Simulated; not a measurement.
Reactions of C2H8FNOSi (`CO[Si](C)(N)F`).

Gas-phase electronic energies from the program, PBE0-D4/def2-TZVP geometries. CBS: MP2 limit from def2 TZ/QZ plus the TZ coupled-cluster correction, frozen cores. This one scheme is used for every species. Functionals use def2-TZVPP. Elements past krypton have def2 core potentials. For Sn, Zr outer-core shells are correlated without core-valence functions, which leaves a few kJ/mol of doubt a bond. One conformer a species, not always the lowest.

| reaction | r2SCAN-D4 (kcal/mol) |
| --- | --- |
| `CO[Si](C)(N)F` + `CC(C)[NH][Sn]([Cl])([Cl])[Cl]` → `CC(C)(C)[NH][Sn]([Cl])([Cl])[Cl]` + `CO[SiH](N)F` | 10.7 |
| `CO[Si](C)(N)F` + `[OH][Zr]([OH])([OH])[SH]` → `C[O][Zr]([OH])([OH])[SH]` + `CO[SiH](N)F` | 23.6 |
| `CO[Si](C)(N)F` + `O[Si]S` → `CS[Si]O` + `C[Si](N)(O)F` | -13.3 |
| `CO[Si](C)(N)F` + `OB(O)Cl` → `COB(O)Cl` + `C[Si](N)(O)F` | -0.6 |

Problem. Give the CCSD(T)/CBS values in the same order. (Estimate.)

Solution. The program gave: 8.9, 23.4, -13.5, -0.8 kcal/mol.

Largest T1 diagnostic: 0.017, for `[OH][Zr]([OH])([OH])[SH]`.

Wall times of runs on species here: PBE0-D4/def2-TZVP vibrational analysis (7 runs), 64 s to 4 min each. They ran on 2 to 4 threads of various AMD EPYC, Arm Neoverse and Intel Xeon processors (where recorded), plus one NVIDIA H100 GPU for 2 of the runs. Some shared hosts and GPUs; development build.
